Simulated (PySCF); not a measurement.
# A survey of ²⁹Si NMR shifts

- GIAO PBE0/pcSseg-1 shieldings
- GFN2-xTB structure
- program: PySCF 2.14.0 with density-fitted response routines
- isolated molecule, non-relativistic Hamiltonian, rapidly exchanging positions averaged, one conformer

Shieldings were converted by a linear fit to measured shifts: ²⁹Si (scatter 8.9 ppm rms, 25.8 ppm with the 6 outliers that the fit left out vs TMS, solution or neat liquid). A few per cent of atoms miss by over 2 rms, more outside the fitted compound classes.

**Question.** Give the ²⁹Si shifts of `C[Si@H]1[Si@@H](Cl)[Si@@H](Cl)[Si@@H]1Cl`, `C=CCC1=CC=C[SiH2]1`, `CS[Si@@H]1O[Si@@H](O[SiH3])O[SiH2]1`, `F[C@@H](Cl)[SiH2]CCl`, `C=C=C(C)C#C[SiH2]C`, `CC[C@@](C)(NC)[SiH2]C`.

**Answer.** 
| compound | environment | δ (ppm) |
| --- | --- | --- |
| [CH3:1][Si@H:2]1[Si@@H:3]([Cl:4])[Si@@H:5]([Cl:6])[Si@@H:7]1[Cl:8] | Si5: silicon bonded to Cl, 2 Si, H, in a 4-membered ring | -0.3 |
| [CH3:1][Si@H:2]1[Si@@H:3]([Cl:4])[Si@@H:5]([Cl:6])[Si@@H:7]1[Cl:8] | Si7: silicon bonded to Cl, 2 Si, H, in a 4-membered ring | -5.1 |
| [CH3:1][Si@H:2]1[Si@@H:3]([Cl:4])[Si@@H:5]([Cl:6])[Si@@H:7]1[Cl:8] | Si3: silicon bonded to Cl, 2 Si, H, in a 4-membered ring | -7.7 |
| [CH3:1][Si@H:2]1[Si@@H:3]([Cl:4])[Si@@H:5]([Cl:6])[Si@@H:7]1[Cl:8] | Si2: silicon bonded to C, 2 Si, H, in a 4-membered ring | -35.3 |
| C=CCC1=CC=C[SiH2]1 | silicon bonded to 2 C, 2 H, in a 5-membered ring | -48.2 |
| [CH3:1][S:2][Si@@H:3]1[O:4][Si@@H:5]([O:6][SiH3:7])[O:8][SiH2:9]1 | Si3: silicon bonded to O, S, Si, H, in a 5-membered ring | -3.4 |
| [CH3:1][S:2][Si@@H:3]1[O:4][Si@@H:5]([O:6][SiH3:7])[O:8][SiH2:9]1 | Si9: silicon bonded to O, Si, 2 H, in a 5-membered ring | -29.5 |
| [CH3:1][S:2][Si@@H:3]1[O:4][Si@@H:5]([O:6][SiH3:7])[O:8][SiH2:9]1 | Si7: silicon bonded to O, 3 H | -42.1 |
| [CH3:1][S:2][Si@@H:3]1[O:4][Si@@H:5]([O:6][SiH3:7])[O:8][SiH2:9]1 | Si5: silicon bonded to 3 O, H, in a 5-membered ring | -55.2 |
| F[C@@H](Cl)[SiH2]CCl | silicon bonded to 2 C, 2 H | -35.1 |
| C=C=C(C)C#C[SiH2]C | silicon bonded to 2 C, 2 H | -64.4 |
| CC[C@@](C)(NC)[SiH2]C | silicon bonded to 2 C, 2 H | -32.7 |

**Question.** Order these by ²⁹Si shift, lowest first.
A. C=CCC1=CC=C[SiH2]1
B. C#C[SiH2][C@@H]1C=C(Cl)C1
C. C#C[Si@H]1[C@H](F)[C@@H]1N=C
D. CC[Si](O)(O)OC=O

**Answer.** C (-106.1 ppm, silicon bonded to 3 C, H, in a 3-membered ring), B (-58.0 ppm, silicon bonded to 2 C, 2 H), A (-48.2 ppm, silicon bonded to 2 C, 2 H, in a 5-membered ring), D (-38.2 ppm, silicon bonded to C, 3 O).

Time and hardware: 10 timed runs behind this (PBE0/pcSseg-1 NMR shielding; inputs of 11 to 25 atoms) needed 32 s to 2.3 min of wall time each (median 51 s), on one thread of various AMD EPYC, Arm Neoverse and Intel Xeon processors. The hosts were shared with other jobs, which can slow a run.
